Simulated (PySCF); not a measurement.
C₃H₅F₃. Atoms are numbered in the order given.

```xyz
11

C     -1.9119     0.2880    -0.0335
C     -0.5226     0.2933     0.5704
F     -0.3108    -0.8864     1.2570
C      0.5718     0.4409    -0.4772
F      1.7907     0.4039     0.1124
F      0.5074    -0.5742    -1.3772
H     -2.0024    -0.5409    -0.7502
H     -2.6617     0.1579     0.7593
H     -2.1179     1.2344    -0.5576
H     -0.4013     1.1279     1.2852
H      0.4735     1.3975    -1.0241
```

The structure is a stationary point at B3LYP-D3(BJ)/def2-SVP. The structure was generated by enumeration; whether it is a known compound was not checked. The values are those of a single conformer.

The numbers are results of PBE/def2-TZVP in PySCF, not measurements.

ESP charges are fitted to the potential on shells at 1.4 to 2.0 van der Waals radii. Atomic charges (e):

| atom | IAO | Mulliken | meta-Löwdin | ESP fit | Löwdin |
|---|---|---|---|---|---|
| C1 | -0.45 | -0.36 | -0.37 | -0.53 | -0.29 |
| C2 | 0.15 | 0.10 | 0.17 | 0.26 | -0.38 |
| F3 | -0.31 | -0.19 | -0.30 | -0.20 | 0.14 |
| C4 | 0.42 | 0.24 | 0.42 | 0.21 | -0.49 |
| F5 | -0.28 | -0.16 | -0.27 | -0.19 | 0.18 |
| F6 | -0.29 | -0.16 | -0.28 | -0.16 | 0.17 |
| H7 | 0.16 | 0.14 | 0.13 | 0.16 | 0.13 |
| H8 | 0.16 | 0.14 | 0.13 | 0.17 | 0.13 |
| H9 | 0.15 | 0.11 | 0.13 | 0.14 | 0.13 |
| H10 | 0.15 | 0.08 | 0.12 | 0.05 | 0.15 |
| H11 | 0.14 | 0.06 | 0.11 | 0.08 | 0.13 |

### Question
Give the Mayer and Wiberg (Löwdin basis) orders of the bonds. (The exact figures need the calculation; the answer reports its results.)

### Answer

| bond | Mayer | Wiberg |
|---|---|---|
| C1–C2 | 0.99 | 1.28 |
| C2–F3 | 1.06 | 1.65 |
| C2–C4 | 0.98 | 1.16 |
| C4–F5 | 1.13 | 1.76 |
| C4–F6 | 1.11 | 1.74 |
| C1–H7 | 0.96 | 0.89 |
| C1–H8 | 0.96 | 0.89 |
| C1–H9 | 0.95 | 0.89 |
| C2–H10 | 0.94 | 0.82 |
| C4–H11 | 0.95 | 0.86 |
